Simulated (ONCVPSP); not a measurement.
# Np (Z = 93): excitation energies, all-electron against ONCV

| Quantity | Value |
| --- | --- |
| Element | Np (Z = 93) |
| Generator | ONCVPSP 4.0.1 |
| Type | optimised norm-conserving Vanderbilt (ONCV) |
| Functional | PBE |
| Relativity | scalar-relativistic |
| Frozen core | [Xe] 4f14 5d10 |
| Valence charge | 15 |
| Reference configuration | 5f4 6s2 6p6 6d1 7s1 (charge +1) |
| Partial waves | 6s+7s: rc 2.75 bohr, ncon 4, nbas 8, qcut 3.8 1/bohr, 2 projectors; 6p: rc 2.45 bohr, ncon 4, nbas 7, qcut 5.1 1/bohr, 1 projector; 6d: rc 3.95 bohr, ncon 4, nbas 9, qcut 3.9 1/bohr, 2 projectors, debl 2.3 Ha; 5f: rc 1.25 bohr, ncon 4, nbas 8, qcut 9 1/bohr, 2 projectors, debl 3 Ha |
| Local potential | polynomial inside 0.90 bohr (lpopt 4, dvloc0 2 Ha) |
| Core correction | none |

Energies are relative to the spin-unpolarised reference configuration 5f4 6s2 6p6 6d1 7s1; without spin polarisation the order of configurations can differ from experiment.

```
valence configuration  charge  ΔE all-electron (eV)  error AE − PS (meV)
  5f4 6s2 6p6 6d1 7s2       0                -6.817                 +3.2
  5f4 6s2 6p6 6d0 7s2      +1                -1.438                 -7.5
```

**Question.** What are ΔE and the potential's error for 5f4 6s2 6p6 6d1 7s0?

**Answer.** ΔE = 12.254 eV all-electron; the error (AE − PS) is -7.8 meV.

**Question.** What are ΔE and the potential's error for 5f4 6s2 6p6 6d0 7s0?

**Answer.** ΔE = 30.602 eV all-electron; the error (AE − PS) is +6.3 meV.

Levels in the configuration 5f4 6s2 6p6 6d0 7s0:

| level | all-electron (eV) | pseudo (eV) |
| --- | --- | --- |
| 5f | -27.069 | -27.024 |
| 6s | -72.961 | -72.858 |
| 6p | -46.654 | -46.619 |

Note: ghosts flagged at negative energy: s at -192.4 eV, p at -142.2 eV; GHOST(+) flagged for d at 73.0 eV. A true bound ghost makes a file unfit for plane-wave use.

Timing: the ONCVPSP run behind this took 8.6 s (wall time) on one thread (processor not recorded).
